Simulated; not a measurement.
Reactions of CH5GeNO (`[NH2][GeH2][CH]=O`).

Isolated molecules relaxed with PBE0-D4/def2-TZVP; ΔE leaves out vibrations. CBS: MP2 limit from def2 TZ/QZ plus the TZ coupled-cluster correction, frozen cores. This one scheme is used for every species. Double bonds are as drawn, so ΔE can hold a change between cis and trans. DFT in def2-TZVPP. For Ge, Se outer-core shells are correlated without core-valence functions, which leaves a few kJ/mol of doubt a bond. Scalar relativity is left out up to krypton. One conformer a species, not always the lowest.

| reaction | CCSD(T)/CBS(def2) (kJ/mol) |
| --- | --- |
| `[NH2][GeH2][CH]=O` + `[NH2][GeH2][NH2]` → `[NH2][GeH2][NH][GeH2][NH2]` + `C=O` | -52 |
| `[NH2][GeH2][CH]=O` + CH₃OH → `[NH2][GeH3]` + `COC=O` | ? |
| `[NH2][GeH2][CH]=O` + `C/N=C/[SeH]` → `O=[CH][GeH2][SeH]` + `C/N=C\N` | -72 |
| `[NH2][GeH2][CH]=O` + `N[Si](O)(O)O` → `[NH2][GeH2][Si](N)(O)O` + `O=CO` | 63 |
| `[NH2][GeH2][CH]=O` + `CB(F)[SiH3]` → `O=[CH][GeH2][SiH3]` + `CB(N)F` | -173 |
| `[NH2][GeH2][CH]=O` + `N[SiH2]N` → `N[SiH2][NH][GeH2][NH2]` + `C=O` | ? |
| `[NH2][GeH2][CH]=O` + `C1N[SiH2]O1` → `O=CN1CO[SiH2]1` + `[NH2][GeH3]` | ? |
| `[NH2][GeH2][CH]=O` + `O[SiH2]S[SiH3]` → `O=[CH][GeH3]` + `N[SiH](O)S[SiH3]` | -66 |
| `[NH2][GeH2][CH]=O` + SiH₄ → `O=[CH][GeH2][SiH3]` + NH₃ | -20 |
| `[NH2][GeH2][CH]=O` + `N[SiH2]S` → `N[SiH2][S][GeH2][NH2]` + `C=O` | -92 |

(1) Fill in the missing values. (Estimate.)

Largest T1 diagnostic: 0.016, for `O=CO`.

Answers

(1) The calculation gave: `[NH2][GeH2][CH]=O` + CH₃OH → `[NH2][GeH3]` + `COC=O`: -70.6 kJ/mol; `[NH2][GeH2][CH]=O` + `N[SiH2]N` → `N[SiH2][NH][GeH2][NH2]` + `C=O`: -49.2 kJ/mol; `[NH2][GeH2][CH]=O` + `C1N[SiH2]O1` → `O=CN1CO[SiH2]1` + `[NH2][GeH3]`: -72.3 kJ/mol.

Wall times of runs on species here (4 to 14 atoms): PBE0-D4/def2-TZVPP single point (27 runs), 0.35 to 6 s each on 2 to 4 threads, plus one NVIDIA H100 GPU for 4 of the runs; PBE0-D4/def2-TZVP vibrational analysis (17 runs), 4 s to 2.8 min each on 2 to 4 threads. They ran on various AMD EPYC, Arm Neoverse and Intel Xeon processors (where recorded). Some hosts and some GPUs were shared, and the program was a development build.
